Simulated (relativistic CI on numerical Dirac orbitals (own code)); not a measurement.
# Electric-dipole lines of Rn¹⁹⁺

Calculated at this level of theory: Dirac-Coulomb-Breit CI, KLI orbitals optimised for each configuration, model QED (radiative potential, 1s self-energy scaled to tabulated hydrogen-like ionisation energies), unscaled Slater integrals (own radial code, finite nucleus).

CI space (outside the closed core [Kr] 4d10): 4f14 5s2 5p5, 4f14 5s 5p6, 4f14 5s2 5p4 5d, 4f14 5s 5p5 5d, 4f14 5s2 5p4 5f, 4f13 5s2 5p6, 4f14 5s 5p5 5f, 4f14 5s2 5p4 5g, 4f14 5s2 5p4 6s, 4f14 5p6 5d, 4f14 5s 5p4 5d2, 4f14 5s 5p5 5g, 4f14 5s2 5p4 6p, 4f13 5s2 5p5 5d, 4f14 5s2 5p3 5d 5f, 4f14 5p6 6s, 4f14 5s2 5p4 6d, 4f14 5s 5p5 6s, 4f14 5p6 5f, 4f14 5s 5p4 5d 6s, 4f14 5s2 5p3 5f 6s, 4f14 5s 5p5 6p, 4f14 5s2 5p3 5d2, 4f14 5s2 5p2 5d3, 4f14 5s 5p3 5d3, 4f14 5s2 5p2 5d2 5f, 4f14 5s 5p3 5d2 5f, 4f14 5p5 5d2, 4f14 5p4 5d3, 4f14 5p4 5d2 5f, 4f13 5p6 5d2, 4f14 5s2 5p3 5d 6s, 4f14 5s2 5p2 5d2 6s, 4f14 5s 5p3 5d2 6s, 4f14 5s2 5p2 5d 5f 6s, 4f14 5s 5p3 5d 5f 6s, 4f14 5s2 5p3 6s2, 4f14 5s2 5p2 5d 6s2, 4f14 5s 5p3 5d 6s2, 4f14 5s2 5p2 5f 6s2, 4f14 5s 5p3 5f 6s2. Double excitations out of closed p, d and f shells are left out; levels of such configurations are missing from the list, as are those of other unlisted configurations, and high levels can miss mixing partners. These lack a partner that the ground configuration has and come out too high: 4f14 5s2 5p4 5g, 4f14 5s 5p5 5g, 4f14 5s2 5p4 6p, 4f13 5s2 5p5 5d, 4f14 5s2 5p4 6d.

| λ vac (nm) | Lower | Upper | A (s⁻¹) | gf | Branching (%) |
| --- | --- | --- | --- | --- | --- |
| 9.2131 | 4f14 5s2 5p4 5d 4F_9/2 [10] | 4f14 5s2 5p3 5d2 2H°_11/2 [160] | 3.24e+11 | 4.95e+00 | 95.3 |
| 9.2328 | 4f14 5s2 5p4 5d 4D_5/2 [5] | 4f14 5s2 5p3 5d2 4D°_3/2 [123] | 5.40e+11 | 2.76e+00 | 61.5 |
| 9.2466 | 4f14 5s2 5p4 5d 2D_3/2 [8] | 4f14 5s2 5p3 5d2 2D°_3/2 [156] | 1.10e+12 | 5.64e+00 | 90.7 |
| 9.2699 | 4f14 5s2 5p4 5d 4D_3/2 [3] | 4f14 5s2 5p3 5d2 4P°_1/2 [119] | 9.75e+11 | 2.51e+00 | 81.6 |
| 9.3000 | 4f14 5s2 5p4 5d 4F_7/2 [6] | 4f14 5s2 5p3 5d2 2G°_7/2 [128] | 6.34e+11 | 6.58e+00 | 75.6 |
| 9.3140 | 4f14 5s2 5p4 5d 4F_9/2 [10] | 4f14 5s2 5p3 5d2 2G°_9/2 [158] | 4.78e+11 | 6.22e+00 | 70.7 |
| 9.3463 | 4f14 5s2 5p4 5d 4F_9/2 [10] | 4f14 5s2 5p3 5d2 4D°_7/2 [155] | 7.32e+11 | 7.67e+00 | 91.5 |
| 9.3524 | 4f14 5s2 5p4 5d 2D_5/2 [11] | 4f14 5s2 5p3 5d2 2F°_7/2 [190] | 7.73e+11 | 8.11e+00 | 97.6 |
| 9.3743 | 4f14 5s2 5p4 5d 2F_7/2 [9] | 4f14 5s2 5p3 5d2 2G°_7/2 [150] | 6.43e+11 | 6.77e+00 | 83.1 |
| 9.3761 | 4f14 5s2 5p4 5d 2F_7/2 [9] | 4f14 5s2 5p3 5d2 2G°_9/2 [149] | 4.97e+11 | 6.55e+00 | 55.8 |
| 9.3762 | 4f14 5s2 5p4 5d 2F_7/2 [9] | 4f14 5s2 5p3 5d2 2D°_5/2 [148] | 7.40e+11 | 5.85e+00 | 93.7 |
| 9.3776 | 4f14 5s2 5p4 5d 2G_9/2 [22] | 4f14 5s2 5p3 5d2 2H°_11/2 [344] | 7.35e+11 | 1.16e+01 | 100.0 |
| 9.3879 | 4f14 5s2 5p4 5d 2P_1/2 [7] | 4f14 5s2 5p3 5d2 2D°_3/2 [141] | 8.38e+11 | 4.43e+00 | 95.6 |
| 9.3907 | 4f14 5s2 5p4 5d 2D_5/2 [11] | 4f14 5s2 5p3 5d2 2F°_5/2 [185] | 7.50e+11 | 5.95e+00 | 75.1 |
| 9.3984 | 4f14 5s2 5p4 5d 4F_9/2 [10] | 4f14 5s2 5p3 5d2 4G°_11/2 [151] | 6.76e+11 | 1.07e+01 | 98.7 |
| 9.4180 | 4f14 5s2 5p4 5d 4F_9/2 [10] | 4f14 5s2 5p3 5d2 2G°_9/2 [149] | 3.77e+11 | 5.01e+00 | 42.3 |
| 9.4304 | 4f14 5s2 5p4 5d 2F_7/2 [27] | 4f14 5s2 5p3 5d2 2G°_9/2 [367] | 7.37e+11 | 9.82e+00 | 95.9 |
| 9.4997 | 4f14 5s2 5p5 2P°_3/2 [1] | 4f14 5s2 5p4 5d 2D_5/2 [26] | 8.28e+11 | 6.72e+00 | 100.0 |
| 9.5350 | 4f14 5s2 5p5 2P°_3/2 [1] | 4f14 5s2 5p4 5d 2S_1/2 [25] | 1.09e+12 | 2.98e+00 | 99.6 |
| 9.5398 | 4f14 5s2 5p5 2P°_3/2 [1] | 4f14 5s2 5p4 5d 2P_3/2 [24] | 7.75e+11 | 4.23e+00 | 99.3 |
| 9.5991 | 4f14 5s2 5p5 2P°_1/2 [2] | 4f14 5s2 5p4 5d 2D_3/2 [41] | 7.58e+11 | 4.19e+00 | 100.0 |
| 9.6123 | 4f14 5s2 5p4 5d 2D_5/2 [26] | 4f14 5s2 5p3 5d2 2F°_7/2 [341] | 7.26e+11 | 8.05e+00 | 57.8 |
| 9.7846 | 4f14 5s2 5p4 5d 2D_5/2 [13] | 4f14 5s2 5p3 5d2 2F°_7/2 [177] | 4.56e+11 | 5.23e+00 | 67.7 |
| 9.8271 | 4f14 5s2 5p4 5d 4D_5/2 [5] | 4f14 5s2 5p3 5d2 2G°_7/2 [103] | 2.58e+11 | 2.99e+00 | 70.3 |
| 9.8766 | 4f14 5s2 5p4 5d 4F_7/2 [6] | 4f14 5s2 5p3 5d2 2G°_9/2 [107] | 4.76e+11 | 6.95e+00 | 95.3 |
| 9.9865 | 4f14 5s2 5p4 5d 4D_5/2 [5] | 4f14 5s2 5p3 5d2 4G°_7/2 [98] | 2.49e+11 | 2.98e+00 | 73.8 |
| 9.9910 | 4f14 5s2 5p4 5d 4D_3/2 [3] | 4f14 5s2 5p3 5d2 6F°_5/2 [96] | 3.81e+11 | 3.42e+00 | 67.8 |
| 10.014 | 4f14 5s2 5p4 5d 4D_3/2 [3] | 4f14 5s2 5p3 5d2 4F°_3/2 [94] | 4.24e+11 | 2.55e+00 | 56.4 |
| 10.700 | 4f14 5s2 5p4 5d 2G_7/2 [18] | 4f14 5s2 5p4 5f 2H°_9/2 [261] | 7.17e+11 | 1.23e+01 | 83.4 |
| 10.720 | 4f14 5s2 5p4 5d 4F_5/2 [17] | 4f14 5s2 5p4 5f 2G°_7/2 [257] | 7.88e+11 | 1.09e+01 | 82.6 |
| 11.041 | 4f14 5s2 5p4 5d 4F_7/2 [6] | 4f14 5s2 5p4 5f 2G°_9/2 [85] | 4.32e+11 | 7.89e+00 | 84.9 |
| 11.059 | 4f14 5s2 5p4 5d 4D_5/2 [5] | 4f14 5s2 5p4 5f 4F°_7/2 [82] | 2.68e+11 | 3.93e+00 | 65.7 |
| 11.288 | 4f14 5s2 5p4 5d 4D_7/2 [19] | 4f14 5s2 5p4 5f 4G°_9/2 [242] | 5.82e+11 | 1.11e+01 | 70.4 |
| 11.308 | 4f14 5s2 5p4 5d 2D_5/2 [26] | 4f14 5s2 5p3 5d2 2F°_7/2 [271] | 6.42e+11 | 9.85e+00 | 49.6 |
| 11.691 | 4f14 5s2 5p4 5d 2G_9/2 [22] | 4f14 5s2 5p4 5f 2H°_11/2 [237] | 3.95e+11 | 9.71e+00 | 97.2 |
| 11.833 | 4f14 5s2 5p4 5d 4F_9/2 [10] | 4f14 5s2 5p4 5f 4G°_11/2 [81] | 3.04e+11 | 7.66e+00 | 100.0 |
| 11.847 | 4f14 5s2 5p4 5d 2F_7/2 [9] | 4f14 5s2 5p4 5f 4F°_9/2 [78] | 1.80e+11 | 3.79e+00 | 63.4 |
| 11.868 | 4f14 5s2 5p4 5d 2D_3/2 [28] | 4f14 5s2 5p4 5f 2F°_5/2 [283] | 6.60e+11 | 8.36e+00 | 78.0 |
| 11.958 | 4f14 5s2 5p4 5d 2D_5/2 [11] | 4f14 5s2 5p4 5f 2F°_7/2 [88] | 2.61e+11 | 4.47e+00 | 96.6 |
| 12.046 | 4f14 5s2 5p5 2P°_1/2 [2] | 4f14 5s2 5p4 5d 2P_1/2 [30] | 6.91e+11 | 3.01e+00 | 98.9 |
| 12.063 | 4f14 5s2 5p4 5d 2D_5/2 [13] | 4f14 5s2 5p4 5f 2F°_7/2 [91] | 5.08e+11 | 8.87e+00 | 96.9 |
| 12.477 | 4f14 5s2 5p5 2P°_1/2 [2] | 4f14 5s2 5p4 5d 2D_3/2 [28] | 3.47e+11 | 3.24e+00 | 82.8 |
| 12.546 | 4f14 5s2 5p4 5d 4F_9/2 [10] | 4f14 5s2 5p3 5d2 4F°_9/2 [69] | 1.90e+11 | 4.49e+00 | 63.6 |
| 12.717 | 4f14 5s2 5p5 2P°_3/2 [1] | 4f14 5s2 5p4 5d 2D_5/2 [13] | 2.83e+11 | 4.12e+00 | 100.0 |
| 12.936 | 4f14 5s2 5p5 2P°_3/2 [1] | 4f14 5s2 5p4 5d 2D_3/2 [12] | 2.01e+11 | 2.02e+00 | 100.0 |

Terms are leading LS components. Brackets give the number of a level in order of energy, since labels repeat. The list gives strong lines, with weight on those to low levels, without lines whose two gauges differ by over a factor of 2.5, among the lowest 400 of 10861 levels, so that lines to higher ones, which can be the strongest, are missing. Levels whose partners in the same complex of configurations lie outside the list can be far off, and so can their lines. Rates are taken at the computed energies, electric ones in the length gauge.

At this charge energies of transitions that change n are usually good to better than 1 %, and those within a shell (Δn = 0) to a few per cent.

LS names give the leading component of a level, which can be under half, so a name can repeat, a term be missing and a line seem to break the LS rules.

The run behind this took 24 s on one thread of AMD EPYC 7R43 (Zen 3). The host was shared with other jobs.
